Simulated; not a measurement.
Ideal-gas functions of CH₄BrFGe, SMILES `F[CH2][GeH2][Br]` at 500 K and 1 bar, from a frequency run at PBE0-D4/def2-TZVP.

Molar mass 187.56 g/mol, point group Cs (symmetry number 1), electronic degeneracy 1, moments of inertia 63.255, 449.374, 502.926 u Å². Harmonic wavenumbers (cm⁻¹, unscaled): 60, 87, 247, 318, 440, 589, 619, 742, 842, 865, 1069, 1241, 1305, 1467, 2172, 2183, 3065, 3129.

Use S(trans) = R[1.5 ln M + 2.5 ln T − 1.1517]; rotational temperatures θ = 24.2544 K / I; S(rot) = R[ln(√π/σ · √(T³/θAθBθC)) + 1.5]; for each mode x = 1.438777 ν̃/T, S = R[x/(eˣ − 1) − ln(1 − e⁻ˣ)] and H = RT x/(eˣ − 1); 1 cm⁻¹ = 0.0119627 kJ/mol; R = 8.31446 J/(mol·K).

Problem. By hand: the entropy, in J/(mol·K).

Solution. Translation 184.9. Rotation: θ = 0.3834, 0.054, 0.0482 K, giving 123.5. Vibration, mode by mode: 22.93, 19.85, 11.33, 9.34, 6.89, 4.86, 4.53, 3.43, 2.73, 2.59, 1.63, 1.10, 0.94, 0.65, 0.12, 0.11, 0.01, 0.01, in all 93.0. Electronic 0.0. Sum 401.4 J/(mol·K).

Problem. By hand: H − E and G − E in kJ/mol, counted from the electronic energy.

Solution. Zero-point energy ½ × 20440 × 0.0119627 = 122.3; thermal vibration 22.9; translation, rotation and pV give 4 RT = 16.6. H − E = 161.8 kJ/mol, and G − E = 161.8 − 500 × 401.4/1000 = -38.9 kJ/mol.

Vibration gives 23 % of the entropy, 42.8 J/(mol·K) of it from the modes under 150 cm⁻¹: soft modes count most, and the harmonic formula is weakest for them. The sum counts one conformer and one mirror image; others add a mixing term.

Wall times of runs on this molecule (8 atoms): PBE0-D4/def2-TZVP relaxation, 24 s; PBE0-D4/def2-TZVP vibrational analysis, 3.5 min. They ran on 4 threads of Arm Neoverse V2 (where recorded). Some hosts were shared, so the times are rough. The program was a development build.
